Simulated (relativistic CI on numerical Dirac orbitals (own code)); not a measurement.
# Electric-dipole transitions in Rn¹⁵⁺

Calculated at this level of theory: Dirac-Coulomb-Breit CI, separate exchange-only KLI orbitals for each configuration, a model potential for QED, unscaled Slater integrals (own radial code, finite nucleus).

CI space (outside the closed core [Kr] 4d10): 4f¹⁴5s²5p⁶5d³, 4f¹⁴5s²5p⁶5d²5f, 4f¹⁴5s²5p⁵5d⁴, 4f¹⁴5s²5p⁶5d²6s, 4f¹⁴5s²5p⁶5d²6p, 4f¹⁴5s²5p⁶5d²5g, 4f¹⁴5s5p⁶5d⁴, 4f¹⁴5s²5p⁵5d³5f, 4f¹⁴5s²5p⁶5d5f6s, 4f¹⁴5s²5p⁶5d6s6p, 4f¹⁴5s²5p⁶5d²6d, 4f¹⁴5s²5p⁵5d³5g, 4f¹⁴5s5p⁶5d³5f, 4f¹⁴5s²5p⁵5d³6s, 4f¹⁴5s²5p⁶5d²7s, 4f¹⁴5s²5p⁶5d²6f, 4f¹⁴5s²5p⁶5d²7p, 4f¹⁴5s²5p⁶5d5f5g, 4f¹⁴5s²5p⁶5d5g6p, 4f¹⁴5s²5p⁶5d²7d, 4f¹³5s²5p⁶5d⁴, 4f¹⁴5s²5p⁶5d²8s, 4f¹⁴5s²5p⁶5d²8p, 4f¹⁴5s²5p⁶5d5f², 4f¹⁴5s²5p⁶5f³, 4f¹⁴5s²5p⁶5f²6s, 4f¹⁴5s²5p⁶5f²6p, 4f¹⁴5s²5p⁶5f²5g, 4f¹⁴5s²5p⁶5d6s², 4f¹⁴5s²5p⁶5f6s², 4f¹⁴5s²5p⁶6s²6p, 4f¹⁴5s²5p⁶5g6s², 4f¹⁴5s²5p⁶5d5f6p, 4f¹⁴5s²5p⁶5f6s6p, 4f¹⁴5s²5p⁶5f6p², 4f¹⁴5s²5p⁶5f5g6p, 4f¹⁴5s²5p⁶5d6p², 4f¹⁴5s²5p⁶6s6p², 4f¹⁴5s²5p⁶6p³, 4f¹⁴5s²5p⁶5g6p², 4f¹⁴5s²5p⁶5d5g², 4f¹⁴5s²5p⁶5f5g², 4f¹⁴5s²5p⁶5g²6s, 4f¹⁴5s²5p⁶5g²6p, 4f¹⁴5s²5p⁶5g³, 4f¹⁴5p⁶5d⁵, 4f¹⁴5p⁵5d⁶, 4f¹⁴5s²5p⁶5d5g6s, 4f¹⁴5s²5p⁶5f5g6s, 4f¹⁴5s²5p⁶5g6s6p, 4f¹⁴5s5p⁶5d²6s², 4f¹⁴5s5p⁶5d5f6s², 4f¹⁴5s5p⁶5d6s²6p, 4f¹⁴5s5p⁶5d5g6s². Double excitations out of closed p, d and f shells are left out; levels of such configurations are missing from the list, as are those of other unlisted configurations, and high levels can miss mixing partners. These lack a partner that the ground configuration has and come out too high: 4f¹⁴5s²5p⁵5d³5f, 4f¹⁴5s²5p⁶5d²6d, 4f¹⁴5s²5p⁵5d³5g, 4f¹⁴5s5p⁶5d³5f, 4f¹⁴5s²5p⁵5d³6s.

| λ vac (Å) | Lower | Upper | A (s⁻¹) | gf | Branching (%) |
| --- | --- | --- | --- | --- | --- |
| 92.531 | 4f¹⁴5s²5p⁶5d³ ²G9/2 [5] | 4f¹⁴5s²5p⁵5d⁴ ²F°7/2 [313] | 7.34e+11 | 7.54e+00 | 45.7 |
| 93.502 | 4f¹⁴5s²5p⁶5d³ ⁴F9/2 [9] | 4f¹⁴5s²5p⁵5d⁴ ⁴D°7/2 [324] | 8.05e+11 | 8.44e+00 | 47.2 |
| 94.480 | 4f¹⁴5s²5p⁶5d³ ²H11/2 [12] | 4f¹⁴5s²5p⁵5d⁴ ²G°9/2 [327] | 9.68e+11 | 1.30e+01 | 65.5 |
| 94.665 | 4f¹⁴5s²5p⁶5d³ ²H11/2 [12] | 4f¹⁴5s²5p⁵5d⁴ ²H°11/2 [325] | 1.32e+12 | 2.13e+01 | 74.1 |
| 94.708 | 4f¹⁴5s²5p⁶5d³ ²F7/2 [15] | 4f¹⁴5s²5p⁵5d⁴ ²F°7/2 [337] | 1.06e+12 | 1.14e+01 | 62.0 |
| 94.750 | 4f¹⁴5s²5p⁶5d³ ⁴P5/2 [7] | 4f¹⁴5s²5p⁵5d⁴ ⁴D°5/2 [314] | 7.39e+11 | 5.97e+00 | 47.9 |
| 95.286 | 4f¹⁴5s²5p⁶5d³ ²G9/2 [16] | 4f¹⁴5s²5p⁵5d⁴ ²F°7/2 [344] | 1.17e+12 | 1.28e+01 | 86.3 |
| 95.868 | 4f¹⁴5s²5p⁶5d³ ²G9/2 [16] | 4f¹⁴5s²5p⁵5d⁴ ²G°9/2 [342] | 1.29e+12 | 1.77e+01 | 97.1 |
| 96.224 | 4f¹⁴5s²5p⁶5d³ ²G9/2 [16] | 4f¹⁴5s²5p⁵5d⁴ ²H°11/2 [338] | 1.30e+12 | 2.16e+01 | 90.3 |
| 96.455 | 4f¹⁴5s²5p⁶5d³ ²D5/2 [19] | 4f¹⁴5s²5p⁵5d⁴ ²F°7/2 [367] | 1.26e+12 | 1.40e+01 | 93.3 |
| 98.140 | 4f¹⁴5s²5p⁶5d³ ²G9/2 [5] | 4f¹⁴5s²5p⁵5d⁴ ²H°9/2 [286] | 4.74e+11 | 6.84e+00 | 40.5 |
| 98.786 | 4f¹⁴5s²5p⁶5d³ ²G9/2 [5] | 4f¹⁴5s²5p⁵5d⁴ ⁴F°9/2 [284] | 4.93e+11 | 7.22e+00 | 52.9 |
| 99.674 | 4f¹⁴5s²5p⁶5d³ ⁴F7/2 [4] | 4f¹⁴5s²5p⁵5d⁴ ⁴F°7/2 [282] | 3.98e+11 | 4.75e+00 | 44.0 |
| 102.05 | 4f¹⁴5s²5p⁶5d³ ⁴F9/2 [9] | 4f¹⁴5s²5p⁵5d⁴ ⁴I°11/2 [285] | 6.94e+11 | 1.30e+01 | 77.2 |
| 102.92 | 4f¹⁴5s²5p⁶5d³ ²H11/2 [12] | 4f¹⁴5s²5p⁵5d⁴ ²I°13/2 [293] | 7.98e+11 | 1.77e+01 | 100.0 |
| 108.42 | 4f¹⁴5s²5p⁶5d³ ⁴F7/2 [4] | 4f¹⁴5s²5p⁶5d²5f ²H°9/2 [259] | 5.18e+11 | 9.13e+00 | 41.1 |
| 108.96 | 4f¹⁴5s²5p⁶5d³ ⁴F3/2 [1] | 4f¹⁴5s²5p⁶5d²5f ⁴G°5/2 [215] | 1.46e+12 | 1.56e+01 | 94.3 |
| 108.97 | 4f¹⁴5s²5p⁶5d³ ²G9/2 [5] | 4f¹⁴5s²5p⁶5d²5f ²I°11/2 [256] | 2.90e+11 | 6.20e+00 | 33.2 |
| 109.11 | 4f¹⁴5s²5p⁶5d³ ⁴F5/2 [2] | 4f¹⁴5s²5p⁶5d²5f ⁴G°5/2 [240] | 9.43e+11 | 1.01e+01 | 63.2 |
| 109.15 | 4f¹⁴5s²5p⁶5d³ ⁴F5/2 [2] | 4f¹⁴5s²5p⁶5d²5f ⁴G°7/2 [239] | 4.49e+11 | 6.41e+00 | 46.6 |
| 109.75 | 4f¹⁴5s²5p⁶5d³ ⁴P3/2 [3] | 4f¹⁴5s²5p⁶5d²5f ²D°3/2 [245] | 8.21e+11 | 5.93e+00 | 59.0 |
| 109.97 | 4f¹⁴5s²5p⁶5d³ ⁴F7/2 [4] | 4f¹⁴5s²5p⁶5d²5f ²H°9/2 [247] | 4.62e+11 | 8.37e+00 | 53.9 |
| 110.05 | 4f¹⁴5s²5p⁶5d³ ²G9/2 [5] | 4f¹⁴5s²5p⁶5d²5f ²H°11/2 [250] | 7.75e+11 | 1.69e+01 | 75.8 |
| 110.46 | 4f¹⁴5s²5p⁶5d³ ⁴P3/2 [3] | 4f¹⁴5s²5p⁶5d²5f ⁴G°5/2 [240] | 4.90e+11 | 5.38e+00 | 32.8 |
| 110.50 | 4f¹⁴5s²5p⁶5d³ ⁴F3/2 [1] | 4f¹⁴5s²5p⁶5d²5f ⁴F°3/2 [212] | 1.04e+12 | 7.64e+00 | 90.9 |
| 110.93 | 4f¹⁴5s²5p⁶5d³ ²G9/2 [5] | 4f¹⁴5s²5p⁶5d²5f ⁴G°11/2 [242] | 4.88e+11 | 1.08e+01 | 54.7 |
| 112.89 | 4f¹⁴5s²5p⁶5d³ ²G7/2 [8] | 4f¹⁴5s²5p⁶5d²5f ²H°9/2 [259] | 4.39e+11 | 8.40e+00 | 34.9 |
| 113.76 | 4f¹⁴5s²5p⁶5d³ ⁴F9/2 [9] | 4f¹⁴5s²5p⁶5d²5f ²I°11/2 [256] | 3.53e+11 | 8.23e+00 | 40.4 |
| 115.60 | 4f¹⁴5s²5p⁶5d³ ²H11/2 [12] | 4f¹⁴5s²5p⁶5d²5f ²I°13/2 [257] | 7.23e+11 | 2.03e+01 | 100.0 |
| 116.49 | 4f¹⁴5s²5p⁶5d³ ²F7/2 [15] | 4f¹⁴5s²5p⁶5d²5f ²G°9/2 [265] | 5.66e+11 | 1.15e+01 | 72.0 |

Terms are leading LS components. Brackets give the number of a level in order of energy, since labels repeat. The list gives strong lines, with weight on those to low levels, without lines whose two gauges differ by over a factor of 2.5, among the lowest 400 of 6532 levels, so that lines to higher ones, which can be the strongest, are missing. Levels whose partners in the same complex of configurations lie outside the list can be far off, and so can their lines. Rates are taken at the computed energies, electric ones in the length gauge.

At this charge energies of transitions that change n are usually good to better than 1 %, and those within a shell (Δn = 0) to a few per cent. Terms inside the open d or f shell come out 10 to 20 % too wide with unscaled integrals. Levels and lines within the n = 5 or 6 shells can be off by up to 10 % or somewhat more, and those that change n by about 2 %, since core polarisation is missing.

LS names give the leading component of a level, which can be under half, so a name can repeat, a term be missing and a line seem to break the LS rules.

The calculation behind this took 13 s of wall time on one thread of AMD EPYC 7R43 (Zen 3). The host was shared with other jobs.
